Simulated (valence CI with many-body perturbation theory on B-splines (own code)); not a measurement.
E1 line list for Cn97+

Computed by valence CI with perturbative core correlation (CI+MBPT): five valence electrons over a frozen Dirac-Fock core [Ne], radial functions for each j: 11 s, 11 p, 10 d, 8 f, 5 g, 2 h, with the one-electron correlation potential Σ1 (screened to all orders), the two-electron term Σ2, the three-electron term Σ3, Breit, model QED; selected single and double excitations, second order for the rest, scaled by the run's own slope (own B-spline code, finite nucleus).

The last digits are not significant, and no measured levels were compared; by estimate large intervals hold to a few tenths of a per cent, small ones and those within an open d or f shell to about a per cent. Among the levels kept, up to 4000 cm⁻¹ of a level comes from second order outside the variational space, and about a tenth of that is noise between levels of different J, which matters for small intervals. The start configuration was taken from a lighter ion of the sequence.

Lines 51 to 100 of 563 in falling wavelength, among levels below 60838 × 10³ cm⁻¹, chosen from the strongest by gf and those to the six lowest levels. Wavelengths and rates use the calculated energies. Electric multipoles are in the length gauge, E1 and E2 with the static RPA response of the core. Weak lines are less certain than strong ones. Lines between different terms over intervals too small for the method are left out, as are lines whose strength nearly cancels. The highest levels of a list are the least certain.

Levels are named by their leading jj configuration (3d3/2^4 stands for four electrons in 3d with j = 3/2), which in mixed levels can hold well under half, so a name can repeat and another be missing. Letters in brackets count levels of one name in rising energy.

```tsv
λ vac (nm)	Upper	Lower	A (s⁻¹)	log gf	Branch %
2.665	(3s^2 3p1/2 3p3/2 3d3/2) J=5/2 [b]	(3s^2 3p1/2 3p3/2^2) J=3/2	3.12e+09	-2.70	0.0
2.563	(3s^2 3p1/2 3p3/2 3d3/2) J=3/2 [c]	(3s^2 3p1/2 3p3/2^2) J=5/2	1.65e+10	-2.19	0.0
2.522	(3s^2 3p1/2 3p3/2 3d3/2) J=1/2 [b]	(3s^2 3p1/2 3p3/2^2) J=3/2	2.41e+10	-2.34	0.0
2.481	(3s^2 3p1/2 3p3/2 3d3/2) J=3/2 [c]	(3s^2 3p1/2 3p3/2^2) J=3/2	1.77e+09	-3.19	0.0
1.451	(3s 3p1/2^2 3d5/2^2) J=7/2	(3s^2 3p1/2 3d3/2 3d5/2) J=5/2 [c]	7.47e+11	-0.72	11.3
1.361	(3s^2 3p1/2 3p3/2 3d5/2) J=3/2 [a]	(3s^2 3p1/2 3p3/2^2) J=1/2	1.59e+10	-2.75	0.6
1.354	(3s^2 3p1/2 3p3/2 3d5/2) J=7/2 [a]	(3s^2 3p1/2 3p3/2^2) J=5/2	8.59e+09	-2.72	6.6
1.348	(3s 3p1/2^2 3d3/2 3d5/2) J=7/2 [b]	(3s 3p1/2^2 3p3/2 3d3/2) J=5/2 [b]	1.56e+12	-0.47	43.2
1.332	(3s 3p1/2^2 3d5/2^2) J=5/2	(3s 3p1/2^2 3p3/2 3d5/2) J=3/2 [b]	9.79e+11	-0.81	14.1
1.332	(3s^2 3p3/2^2 3d5/2) J=1/2	(3s^2 3p3/2^3) J=3/2	1.49e+12	-1.10	63.8
1.330	(3s 3p1/2^2 3d5/2^2) J=9/2	(3s 3p1/2^2 3p3/2 3d5/2) J=7/2 [b]	6.41e+11	-0.77	10.2
1.328	(3s^2 3p1/2 3d5/2^2) J=3/2	(3s^2 3p1/2 3p3/2 3d5/2) J=1/2	1.55e+12	-0.79	20.5
1.320	(3s^2 3p1/2 3p3/2 3d5/2) J=3/2 [a]	(3s^2 3p1/2 3p3/2^2) J=5/2	2.32e+11	-1.62	8.5
1.320	(3s 3p1/2^2 3d5/2^2) J=7/2	(3s^2 3p1/2 3d3/2 3d5/2) J=5/2 [b]	1.98e+12	-0.38	30.0
1.319	(3s^2 3p3/2 3d3/2 3d5/2) J=3/2 [a]	(3s^2 3p3/2^2 3d3/2) J=1/2	9.08e+11	-1.02	0.3
1.318	(3s^2 3p1/2 3d5/2^2) J=9/2	(3s^2 3p1/2 3p3/2 3d5/2) J=7/2 [b]	4.57e+12	0.08	72.2
1.318	(3s^2 3p1/2 3d5/2^2) J=7/2	(3s^2 3p1/2 3p3/2 3d5/2) J=5/2 [b]	4.68e+12	-0.01	65.3
1.318	(3s^2 3p1/2 3d5/2^2) J=5/2	(3s^2 3p1/2 3p3/2 3d5/2) J=3/2 [b]	1.80e+12	-0.55	25.4
1.315	(3s^2 3p3/2 3d3/2 3d5/2) J=9/2 [a]	(3s^2 3p3/2^2 3d3/2) J=7/2	6.27e+11	-0.79	0.2
1.312	(3s^2 3p1/2 3p3/2 3d5/2) J=5/2 [a]	(3s^2 3p1/2 3p3/2^2) J=5/2	1.55e+12	-0.62	64.9
1.308	(3s^2 3p1/2 3d3/2 3d5/2) J=7/2 [a]	(3s^2 3p1/2 3p3/2 3d3/2) J=7/2	7.04e+11	-0.84	9.3
1.307	(3s^2 3p3/2 3d3/2 3d5/2) J=3/2 [a]	(3s^2 3p3/2^2 3d3/2) J=3/2 [a]	8.83e+11	-1.04	0.3
1.307	(3s 3p1/2^2 3p3/2 3d5/2) J=3/2 [a]	(3s^2 3p1/2 3p3/2 3d3/2) J=3/2 [a]	9.70e+11	-1.00	7.8
1.305	(3s 3p1/2 3p3/2^2 3d5/2) J=3/2 [b]	(3s 3p1/2 3p3/2^3) J=5/2	1.62e+12	-0.78	3.0
1.305	(3s^2 3p1/2 3d3/2 3d5/2) J=5/2 [c]	(3s^2 3p1/2 3p3/2 3d3/2) J=3/2 [c]	3.19e+12	-0.31	1.0
1.303	(3s 3p1/2^2 3d5/2^2) J=9/2	(3s 3p1/2^2 3p3/2 3d5/2) J=7/2 [a]	3.41e+12	-0.06	54.5
1.301	(3s 3p1/2^2 3d5/2^2) J=3/2	(3s 3p1/2^2 3p3/2 3d5/2) J=3/2 [b]	8.69e+11	-1.05	12.0
1.300	(3s 3p1/2^2 3d3/2 3d5/2) J=3/2 [b]	(3s 3p1/2^2 3p3/2 3d3/2) J=1/2 [b]	8.93e+11	-1.04	24.1
1.298	(3s^2 3p1/2 3p3/2 3d5/2) J=3/2 [a]	(3s^2 3p1/2 3p3/2^2) J=3/2	2.07e+12	-0.68	76.2
1.298	(3s 3p1/2^2 3d5/2^2) J=7/2	(3s^2 3p1/2 3d3/2 3d5/2) J=5/2 [a]	1.42e+12	-0.54	21.4
1.297	(3s 3p1/2^2 3d5/2^2) J=3/2	(3s 3p1/2^2 3p3/2 3d5/2) J=1/2	1.32e+12	-0.87	18.3
1.297	(3s^2 3p3/2 3d3/2 3d5/2) J=5/2 [a]	(3s^2 3p3/2^2 3d3/2) J=5/2	1.55e+12	-0.63	0.8
1.296	(3s 3p1/2 3p3/2^2 3d5/2) J=3/2 [c]	(3s 3p1/2 3p3/2^3) J=1/2	9.57e+11	-1.02	2.2
1.295	(3s^2 3p1/2 3d5/2^2) J=5/2	(3s^2 3p1/2 3p3/2 3d5/2) J=7/2 [b]	8.95e+11	-0.87	12.6
1.291	(3s 3p1/2^2 3d3/2 3d5/2) J=5/2 [b]	(3s 3p1/2^2 3p3/2 3d3/2) J=3/2 [b]	1.51e+12	-0.64	41.9
1.290	(3s^2 3p3/2 3d3/2 3d5/2) J=3/2 [b]	(3s^2 3p3/2^2 3d3/2) J=3/2 [b]	2.45e+12	-0.61	1.2
1.290	(3s^2 3p1/2 3p3/2 3d5/2) J=5/2 [a]	(3s^2 3p1/2 3p3/2^2) J=3/2	6.93e+11	-0.98	29.0
1.290	(3s 3p1/2 3p3/2^2 3d5/2) J=1/2 [c]	(3s 3p1/2 3p3/2^3) J=3/2 [b]	1.84e+12	-1.04	2.8
1.289	(3s 3p1/2^2 3p3/2 3d5/2) J=5/2	(3s 3p1/2^2 3p3/2^2) J=5/2	2.23e+12	-0.48	14.0
1.289	(3s^2 3p3/2 3d3/2 3d5/2) J=7/2 [b]	(3s^2 3p3/2^2 3d3/2) J=7/2	2.31e+12	-0.34	1.4
1.288	(3s 3p1/2 3p3/2^2 3d5/2) J=5/2 [a]	(3s 3p1/2 3p3/2^3) J=3/2 [a]	6.12e+11	-1.04	1.5
1.287	(3s^2 3p1/2 3d3/2 3d5/2) J=5/2 [a]	(3s^2 3p1/2 3p3/2 3d3/2) J=5/2 [a]	7.95e+11	-0.93	12.6
1.286	(3s^2 3p1/2^2 3d5/2) J=5/2	(3s^2 3p1/2^2 3p3/2) J=3/2	3.29e+12	-0.31	100.0
1.286	(3s 3p1/2^2 3d3/2 3d5/2) J=1/2	(3s 3p1/2^2 3p3/2 3d3/2) J=1/2 [b]	2.12e+12	-0.98	54.6
1.285	(3s 3p1/2^2 3p3/2 3d5/2) J=3/2 [b]	(3s^2 3p1/2 3p3/2 3d3/2) J=1/2 [a]	1.10e+12	-0.96	3.6
1.285	(3s^2 3p1/2 3p3/2 3d5/2) J=3/2 [b]	(3s^2 3p1/2 3p3/2^2) J=1/2	3.19e+12	-0.50	81.5
1.284	(3s^2 3p1/2 3d3/2 3d5/2) J=3/2 [b]	(3s^2 3p1/2 3p3/2 3d3/2) J=3/2 [c]	8.06e+11	-1.10	0.2
1.284	(3s^2 3p1/2 3d3/2 3d5/2) J=7/2 [a]	(3s^2 3p1/2 3p3/2 3d3/2) J=5/2 [a]	2.67e+12	-0.28	35.0
1.283	(3s^2 3p1/2 3d3/2 3d5/2) J=5/2 [b]	(3s^2 3p1/2 3p3/2 3d3/2) J=3/2 [b]	2.71e+12	-0.40	15.3
1.282	(3s 3p1/2^2 3d3/2 3d5/2) J=7/2 [b]	(3s^2 3p1/2 3d3/2^2) J=5/2	1.24e+12	-0.61	34.2
```

How does gf follow from A for the line at 1.287 nm?

gf = 1.4992 × (2J+1)_upper × A / σ², with σ = 7769666 cm⁻¹ and 2J+1 = 6: gf = 0.118.

A run of the calculation behind this took 2.8 min of wall time on one thread of Arm Neoverse V1. The host was shared with other jobs.
